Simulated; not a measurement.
Harmonic frequencies (cm⁻¹) at PBE0-D4/def2-TZVP from the program: 48, 117, 119, 184, 205, 396, 478, 501, 655, 698, 700, 801, 824, 864, 885, 891, 918, 959, 986, 1143, 1196, 1263, 1410, 1475, 2134, 2143, 2159, 2171, 2216, 2232, 3001, 3078, 3621.

Each molecule was computed in one conformer, which needn't be the lowest.

Q: Which molecule is it?
A. `C[N]([SiH3])[GeH3]`
B. `C[SiH2][NH][GeH3]`
C. `[SiH3]N[CH2][GeH3]`
D. `C[SiH]1C=CS1`

A: C.

Wall-clock times of runs on species here: PBE0-D4/def2-TZVP vibrational analysis (4 runs), 2.3 to 9.5 min each. They ran on 4 threads of AMD EPYC or Arm Neoverse V2 (where recorded). Some shared hosts; development build.
